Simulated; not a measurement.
Reactions of FH$_{4}$NSn, SMILES `[NH2][SnH2][F]`.

Isolated molecules relaxed with PBE0-D4/def2-TZVP; ΔE leaves out vibrations. CCSD(T)/CBS adds triple-zeta CCSD(T) − MP2 to the extrapolated MP2 energy (def2 sets, frozen cores). This one scheme is used for every species, atoms too. Functionals use def2-TZVPP. Open shells (•) are unrestricted, without spin–orbit coupling. Spin–orbit coupling would lower the free atoms: a little for F; strongly for Sn. def2 core potentials past Kr. For Ge, I, Sn outer-core shells are correlated without core-valence functions, so the limit isn't a true one: a few kJ/mol of doubt a bond, and 10 to 20 or more in all where bonds break to atoms. Scalar relativity is left out up to krypton. One conformer a species, not always the lowest.

```csv
reaction,PBE-D4 (kJ/mol),PBE0-D4 (kJ/mol),r2SCAN-D4 (kJ/mol),CCSD(T)/CBS(def2) (kJ/mol)
`[NH2][SnH2][F]` + HI → `[F][SnH2][I]` + NH₃,-106,-110,-108,-109
`[NH2][SnH2][F]` + `[SiH3]`• → `[NH2][SnH][F]`• + SiH₄,-89,-78,-84,-73
`[NH2][SnH2][F]` + `N#CB(F)Cl` → `N#[C][SnH2][F]` + `NB(F)Cl`,-94,-103,-100,-102
`[NH2][SnH2][F]` → F• + 4 H• + N• + Sn•,2054,1997,2016,2056
`[NH2][SnH2][F]` + `C=CCC[SiH3]` → `[NH2][SnH2][CH2][SiH3]` + `C=CCF`,110,108,112,113
`[NH2][SnH2][F]` → H₂ + `[NH2][Sn][F]`,-41,-21,-29,-26
`[NH2][SnH2][F]` + NH₃ → `[NH2][SnH2][NH2]` + H–F,76,73,81,69
`[NH2][SnH2][F]` + `Cl[SiH2][S][GeH2][Cl]` → `[NH2][SnH]([F])[Cl]` + `Cl[SiH2][S][GeH3]`,-11,-11,-14,-17
`[NH2][SnH2][F]` + `C#CO` → `C#C[O][SnH2][NH2]` + H–F,8,7,9,2
`[NH2][SnH2][F]` + `OC(F)(F)F` → `[F][SnH2][O]C(F)(F)F` + NH₃,-32,-30,-36,-36
```

Largest T1 diagnostic: 0.018, for `[NH2][SnH][F]`•.

Wall times of runs on species here (2 to 15 atoms): PBE-D4/def2-TZVPP single point (24 runs), 0.1 to 14 s each on 2 to 4 threads, plus one NVIDIA H100 GPU for one of the runs; PBE0-D4/def2-TZVP vibrational analysis (18 runs), 0.15 s to 2.2 min each on 2 to 4 threads. They ran on various AMD EPYC and Arm Neoverse processors (where recorded). Some hosts and some GPUs were shared, and the program was a development build.
